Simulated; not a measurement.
Results of a calculation; reference values are marked as such.
All-electron atom: the mendelevium ion Md5+ in [Rn] 5f10. Level of theory: scalar-relativistic Kohn-Sham, PBEsol, spin-polarised, spherical densities, finite nucleus; open shells are filled with parallel spins first (spin-orbit coupling, left out, can overturn this in heavy ions); Fermi nuclear charge, rms radius 5.89 fm (estimated from 0.836 A^(1/3) + 0.57 fm) (a radial shooting solver on a logarithmic mesh with Libxc functionals).

Normalised radial functions P(r) = r R(r), r in bohr:

r         5f down
0.001582   0.0000
0.002436   0.0000
0.003783   0.0000
0.005827   0.0000
0.008975   0.0002
0.01394    0.0009
0.02146    0.0039
0.03306    0.0158
0.05134    0.0585
0.07908    0.1752
0.1218     0.3985
0.1891     0.5934
0.2913     0.3548
0.4487    -0.4353
0.6967    -1.0733
1.073     -0.9338
1.653     -0.4454
2.567     -0.1052
3.954     -0.0092

5f down: eigenvalue -69.656 eV, 1 radial node at r = 0.362 bohr, <r> = 0.973 bohr, 90 % of the charge inside 1.51 bohr.

Cost: the calculation behind this needed 0.35 s of wall time on one thread (processor not recorded).
